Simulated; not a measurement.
Reaction (formal exchange of groups at the Si–F bond): `F[SiH2]C[SiH](F)F` + `FC1CCOC1` → `F[SiH2]C[SiH2]F` + `F[C@H]1COC[C@@H]1F`

Calculated with an electronic-structure code (gas phase, PBE0-D4/def2-TZVP geometries, no zero-point term in ΔE). CBS: MP2 limit from def2 TZ/QZ plus the TZ coupled-cluster correction, frozen cores. DFT in def2-TZVPP. Each species was taken in one conformer, which may not be the lowest.

| species | revPBE energy (Eh) |
| --- | --- |
| `F[SiH2]C[SiH](F)F` | -919.76684 |
| `FC1CCOC1` | -331.71480 |
| `F[SiH2]C[SiH2]F` | -820.43723 |
| `F[C@H]1COC[C@@H]1F` | -430.96008 |

(1) Work out ΔE.

(2) What do rigid-rotor, harmonic-oscillator terms from PBE0-D4/def2-TZVP frequencies (298.15 K, 1 bar) make of the CCSD(T)/CBS value? (Estimate.)

Largest T1 diagnostic among the species: 0.012.

Answers

(1) ΔE = (-820.43723) + (-430.96008) − (-919.76684) − (-331.71480) = 0.08433 Eh = +221.4 kJ/mol. CCSD(T)/CBS gives +240.4 kJ/mol.

(2) The calculation gave: ΔZPE = -7.8 kJ/mol, ΔH = +232.9 kJ/mol, ΔS = -14 J/(mol·K), ΔG = +237.0 kJ/mol. Modes under 50 cm⁻¹ make the entropy rough.

From r2SCAN to r2SCAN0 (25 % exact exchange), in def2-TZVPP and without D4, ΔE moves by +3.2 kJ/mol. At CCSD(T), def2-SVP lies −29.6 kJ/mol from the extrapolated value and def2-TZVPP −4.2 kJ/mol.

Wall-clock times of runs on species here (11 to 13 atoms): PBE0-D4/def2-TZVPP single point (4 runs), 2.2 to 5 s each; CCSD(T)/def2-TZVPP single point (4 runs), 1.7 to 12 min each. They ran on 4 threads of various AMD EPYC and Intel Xeon processors. The hosts were shared with other jobs. The program was a development build.
